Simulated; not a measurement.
**Energy profile**

The step: C₂H₉NSi (CN[SiH2]C) + H₂ → CH₆Si ([CH3][SiH3]) + CH₅N ([CH3][NH2]); bonds formed: Si1–H8, N2–H7; bonds broken: Si1–N2, H7–H8 (atoms numbered as in the saddle structure below).

Si1  (-0.580, 0.550, 0.258)
N2  (0.511, -0.745, -0.542)
C3  (0.703, -0.596, -1.982)
H4  (-0.567, 1.873, -0.412)
H5  (-1.868, -0.041, -0.294)
C6  (-0.807, 0.398, 2.107)
H7  (1.281, -0.096, 0.091)
H8  (1.274, 0.934, 0.642)
H9  (0.295, -1.700, -0.273)
H10  (-0.246, -0.650, -2.519)
H11  (1.152, 0.383, -2.164)
H12  (1.379, -1.361, -2.368)
H13  (-0.356, -0.537, 2.454)
H14  (-0.305, 1.211, 2.630)
H15  (-1.867, 0.377, 2.372)
(Å)

Electronic energies by CCSD(T) at an estimated basis limit (MP2 extrapolated from triple and quadruple zeta, plus CCSD(T) − MP2 in triple zeta), on PBE0-D4/def2-TZVP structures; C2H11NSi, closed shell; no counterpoise correction. Program: an electronic-structure code. Basis: def2-TZVPP and def2-QZVPP. Cores are frozen in the correlated methods. Extrapolation: Hartree–Fock as exp(−7.88 √X), correlation as X^−2.97.

Give the profile in kJ/mol, counted from the separated reactants. (To be estimated.)

Computed:
```csv
point,kJ/mol
"separated: C2H9NSi (linked as [CH3][NH][SiH2][CH3]; Si1, N2, C3, H4, H5, C6, H9, H10, H11, H12, H13, H14, H15; singlet) + H2 (H7, H8; singlet)",0.0
start structure,-3.6
saddle,195.2
end structure,17.5
"separated: CH6Si (linked as [CH3][SiH3]; Si1, H4, H5, C6, H8, H13, H14, H15; singlet) + CH5N (linked as [CH3][NH2]; N2, C3, H7, H9, H10, H11, H12; singlet)",29.4
```

No T1 diagnostic of these runs exceeds 0.011.

For scale, one of the runs: CCSD(T)/def2-TZVPP, 289 basis functions, launched by `dft run in.yaml --threads 8 --pin off --events-out ev --progress --plain --max-ram 19148MiB`. The run took 27 s on 8 CPU threads of an Intel Xeon 6975P-C (shared host), with 9.8 GiB of host memory at its peak.
